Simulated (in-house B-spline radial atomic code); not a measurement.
Inner levels of tennessine as electrons are removed. A shift is the extra binding of the orbital against the neutral atom ([Rn] 5f14 6d10 7s2 7p1/2(2) 7p3/2(3)). The density at the nucleus is averaged over the nuclear charge. Computed with a B-spline radial code for spherical atoms: Dirac-Hartree-Fock, jj configuration that fills j = l - 1/2 first, finite nuclei.

For ions that NIST doesn't list, the configuration is carried over from the isoelectronic series.

A number in brackets counts the electrons of a j subshell.

| ion | configuration | shift of 3d3/2 (eV) | shift of 4f5/2 (eV) | shift of 4d3/2 (eV) | radius of 3d3/2 (bohr) | radius of 4f5/2 (bohr) | radius of 4d3/2 (bohr) | Σ<r²> (bohr²) | change of density at nucleus (bohr⁻³) |
| --- | --- | --- | --- | --- | --- | --- | --- | --- | --- |
| Ts42+ | [Xe] 4f14 5d3/2(4) 5d5/2(3) | 1449.7 | 1393.86 | 1390.55 | 0.098423 | 0.22876 | 0.23918 | 5.8504 | -27782 |
| Ts43+ | [Xe] 4f14 5d3/2(4) 5d5/2(2) | 1510.61 | 1450.21 | 1446.65 | 0.098402 | 0.22844 | 0.23894 | 5.5417 | -24630.1 |
| Ts44+ | [Xe] 4f14 5d3/2(4) 5d5/2(1) | ? | ? | ? | ? | ? | ? | ? | ? |
| Ts45+ | [Xe] 4f14 5d3/2(4) | 1634.4 | 1564.5 | 1560.41 | 0.098357 | 0.22778 | 0.23847 | 4.9423 | -18125.6 |
| Ts46+ | [Xe] 4f14 5d3/2(3) | 1698.17 | 1623.39 | 1618.12 | 0.098344 | 0.22741 | 0.23855 | 4.6664 | -14340.6 |
| Ts47+ | [Xe] 4f14 5d3/2(2) | ? | ? | ? | ? | ? | ? | ? | ? |
| Ts48+ | [Xe] 4f14 5d3/2(1) | 1827.64 | 1742.74 | 1735.05 | 0.09831 | 0.22664 | 0.23809 | 4.1304 | -6554.7 |
| Ts49+ | [Xe] 4f14 | 1893.35 | 1803.19 | 1794.24 | 0.098292 | 0.22625 | 0.23785 | 3.8699 | -2553.7 |
| Ts50+ | [Kr] 4d10 4f14 5s2 5p1/2(2) 5p3/2(3) | 1960.12 | 1864.78 | 1855.38 | 0.098268 | 0.22588 | 0.23757 | 3.6202 | 2371.7 |
| Ts51+ | [Kr] 4d10 4f14 5s2 5p1/2(2) 5p3/2(2) | 2027.45 | 1926.8 | 1916.95 | 0.098244 | 0.22551 | 0.23729 | 3.3743 | 7369.9 |
| Ts52+ | [Kr] 4d10 4f14 5s2 5p1/2(2) 5p3/2(1) | 2095.32 | 1989.27 | 1978.93 | 0.09822 | 0.22514 | 0.23701 | 3.1323 | 12443 |
| Ts53+ | [Kr] 4d10 4f14 5s2 5p1/2(2) | 2163.73 | 2052.17 | 2041.35 | 0.098195 | 0.22476 | 0.23673 | 2.8939 | 17591.1 |
| Ts54+ | [Kr] 4d10 4f14 5s2 5p1/2(1) | 2240.87 | 2122.14 | 2110.2 | 0.098162 | 0.22421 | 0.23622 | 2.7125 | -4647.6 |
| Ts55+ | [Kr] 4d10 4f14 5s2 | 2318.63 | 2192.59 | 2179.5 | 0.098128 | 0.22366 | 0.23572 | 2.5338 | -27386.7 |
| Ts56+ | [Kr] 4d10 4f14 5s1 | 2396.67 | 2263.7 | 2249.77 | 0.098097 | 0.22315 | 0.23529 | 2.3584 | -125353 |
| Ts57+ | [Kr] 4d10 4f14 | 2475.27 | 2335.25 | 2320.46 | 0.098066 | 0.22264 | 0.23487 | 2.1853 | -225163 |
| Ts58+ | [Kr] 4d10 4f5/2(6) 4f7/2(7) | 2591.51 | 2434.98 | 2416.42 | 0.09803 | 0.22119 | 0.23379 | 2.1067 | -220718 |
| Ts59+ | [Kr] 4d10 4f5/2(6) 4f7/2(6) | 2709.12 | 2535.73 | 2513.23 | 0.097992 | 0.21976 | 0.23272 | 2.03 | -216156 |
| Ts60+ | [Kr] 4d10 4f5/2(6) 4f7/2(5) | 2828.08 | 2637.5 | 2610.9 | 0.097952 | 0.21835 | 0.23166 | 1.9551 | -211481 |
| Ts61+ | [Kr] 4d10 4f5/2(6) 4f7/2(4) | 2948.39 | 2740.29 | 2709.41 | 0.09791 | 0.21697 | 0.2306 | 1.8821 | -206689 |
| Ts62+ | [Kr] 4d10 4f5/2(6) 4f7/2(3) | 3070.05 | 2844.09 | 2808.77 | 0.097867 | 0.2156 | 0.22954 | 1.8108 | -201783 |
| Ts63+ | [Kr] 4d10 4f5/2(6) 4f7/2(2) | ? | ? | ? | ? | ? | ? | ? | ? |
| Ts64+ | [Kr] 4d10 4f5/2(6) 4f7/2(1) | 3317.4 | 3054.72 | 3010.02 | 0.097775 | 0.21294 | 0.22744 | 1.6731 | -191621 |
| Ts65+ | [Kr] 4d10 4f5/2(6) | 3443.08 | 3161.54 | 3111.9 | 0.097726 | 0.21163 | 0.2264 | 1.6067 | -186367 |

Problem. Fill in the row of Ts44+.

Solution. shift of 3d3/2 (eV): 1572.18; shift of 4f5/2 (eV): 1507.09; shift of 4d3/2 (eV): 1503.27; radius of 3d3/2 (bohr): 0.09838; radius of 4f5/2 (bohr): 0.22811; radius of 4d3/2 (bohr): 0.23871; Σ<r²> (bohr²): 5.239; change of density at nucleus (bohr⁻³): -21411.9.

Problem. Fill in the row of Ts47+.

Solution. shift of 3d3/2 (eV): 1762.58; shift of 4f5/2 (eV): 1682.81; shift of 4d3/2 (eV): 1676.34; radius of 3d3/2 (bohr): 0.098327; radius of 4f5/2 (bohr): 0.22703; radius of 4d3/2 (bohr): 0.23832; Σ<r²> (bohr²): 4.3959; change of density at nucleus (bohr⁻³): -10484.3.

Problem. Fill in the row of Ts63+.

Solution. shift of 3d3/2 (eV): 3193.05; shift of 4f5/2 (eV): 2948.9; shift of 4d3/2 (eV): 2908.98; radius of 3d3/2 (bohr): 0.097822; radius of 4f5/2 (bohr): 0.21426; radius of 4d3/2 (bohr): 0.22849; Σ<r²> (bohr²): 1.7411; change of density at nucleus (bohr⁻³): -196758.

Cost: 25 timed runs behind this took 0.49 to 2.6 s of wall time each (median 0.89 s), on one thread (processor not recorded).
